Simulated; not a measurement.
Consider the silylene formation by 1,1-elimination: `[BH2][AlH][CH2][SiH3]` → `[BH2][AlH][CH3]` + `[SiH2]`.

Computed with an electronic-structure code on PBE0-D4/def2-TZVP structures; ΔE is electronic, products minus reactants. CCSD(T)/CBS adds triple-zeta CCSD(T) − MP2 to the extrapolated MP2 energy (def2 sets, frozen cores). This one scheme is used for every species. DFT in def2-TZVPP. B3LYP here is the variant with VWN-RPA as its local correlation; programs differ in this. One conformer a species, not always the lowest.

CCSD(T)/CBS gives +59.2 kcal/mol.

**Question.** Another level gave +50.6 kcal/mol. Which?
A. HF/def2-TZVPP
B. r2SCANh/def2-TZVPP
C. BLYP/def2-TZVPP
D. B3LYP-D4/def2-TZVPP

**Answer.** C. BLYP 50.6, r2SCANh 63.4, B3LYP-D4 57.4, HF/def2-TZVPP 54.0 kcal/mol.

Largest T1 diagnostic among the species: 0.014.

At CCSD(T), def2-SVP lies −4.0 kcal/mol from the extrapolated value and def2-TZVPP −1.5 kcal/mol. The D4 term adds +3.2 kcal/mol with B3LYP and +1.8 kcal/mol with PBE0; it sums over pairs of atoms, weighted by their polarisabilities, and B3LYP, whose exchange is more repulsive, gets the larger term.

CCSD(T)/CBS has its own doubt, a few kJ/mol and more with outer-core shells, so smaller differences from it don't rank the levels.

Wall times of runs on species here (3 to 12 atoms): CCSD(T)/def2-SVP single point (3 runs), 0.15 to 3.8 s each; PBE0-D4/def2-TZVP vibrational analysis (3 runs), 0.9 s to 3.5 min each. They ran on 2 threads of Arm Neoverse V1 or Arm Neoverse V2 (where recorded). Some hosts were shared, and the program was a development build.
